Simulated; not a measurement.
The input:
Input:
```yaml
crystal:
  periodic: [false, false, false]
  atoms:
    - {symbol: F, position_ang: [1.39660000, -0.29340000, -1.02660000]}
    - {symbol: C, position_ang: [0.76480000, -0.07020000, 0.11950000]}
    - {symbol: F, position_ang: [1.25550000, 1.03900000, 0.65930000]}
    - {symbol: F, position_ang: [1.01660000, -1.08260000, 0.94070000]}
    - {symbol: C, position_ang: [-0.76480000, 0.07020000, -0.11950000]}
    - {symbol: F, position_ang: [-1.01670000, 1.08270000, -0.94060000]}
    - {symbol: F, position_ang: [-1.25550000, -1.03900000, -0.65940000]}
    - {symbol: F, position_ang: [-1.39660000, 0.29330000, 1.02660000]}
basis:
  gaussian:
    orbitals: STO-3G
hamiltonian:
  xc: {name: wB97X-V}
total_charge: -1
magnetization: {spin_polarized: true, initial_magnetization: 1}
```

Question: Give the number of basis functions at the level WB97X-V/STO-3G.

Answer: 40

Question: Give the <S^2> at the level WB97X-V/STO-3G.

Answer: 0.752

Question: What is the computed total energy (WB97X-V/STO-3G)?

Answer: -665.044430 Ha

A gas-phase anion may not be bound at this level; its values then depend on the basis.
